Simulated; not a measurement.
Program: an electronic-structure code.

The input (input.yaml):

```yaml
crystal:
  periodic: [false, false, false]
  atoms:
    - { symbol: Ti, position_ang: [0.53321, -0.067638, -0.267948] }
    - { symbol: F, position_ang: [0.601274, -0.140264, 1.466702] }
    - { symbol: Cl, position_ang: [2.549626, 0.196999, -1.048965] }
    - { symbol: Cl, position_ang: [-0.721382, 1.612816, -0.86371] }
    - { symbol: Cl, position_ang: [-0.319638, -1.923251, -1.035031] }
    - { symbol: P, position_ang: [-3.395174, 0.267048, 1.552299] }
    - { symbol: H, position_ang: [-3.053639, -0.732321, 0.571766] }
    - { symbol: H, position_ang: [-3.916877, -0.726077, 2.458112] }
    - { symbol: H, position_ang: [-2.0845, 0.200588, 2.146474] }
basis:
  gaussian: { orbitals: def2-SVP }
hamiltonian:
  xc: pbe
neb:
  order_check: false
  images: 7
  f_tol: 0.5
  max_iterations: 8
  final_atoms:
    - { symbol: Ti, position_ang: [0.53321, -0.067638, -0.267948] }
    - { symbol: F, position_ang: [0.601274, -0.140264, 1.466702] }
    - { symbol: Cl, position_ang: [2.549626, 0.196999, -1.048965] }
    - { symbol: Cl, position_ang: [-0.721382, 1.612816, -0.86371] }
    - { symbol: Cl, position_ang: [-0.319638, -1.923251, -1.035031] }
    - { symbol: P, position_ang: [-3.395174, 0.267048, 1.552299] }
    - { symbol: H, position_ang: [-3.053639, -0.732321, 0.571766] }
    - { symbol: H, position_ang: [-3.916877, -0.726077, 2.458112] }
    - { symbol: H, position_ang: [-2.0845, 0.200588, 2.146474] }
  initial_path: idpp
```

Launched with:

```bash
$ dft run input.yaml --threads 4 --pin off --max-ram 5120MiB --backend cpu --events-out ev --progress --plain --runs-dir out
```

Task: What happens when this is run?

Result: The input was rejected before any iteration.

```
Error: invalid value for `neb.final_atoms`: is identical to crystal.atoms — the two endpoints must differ for a path to exist
```

Run time: the PBE/def2-SVP path search behind this (9 atoms in its input) lasted 0.03 s of wall time on 4 threads of Arm Neoverse V1. The host was shared with other jobs. The program was a development build.
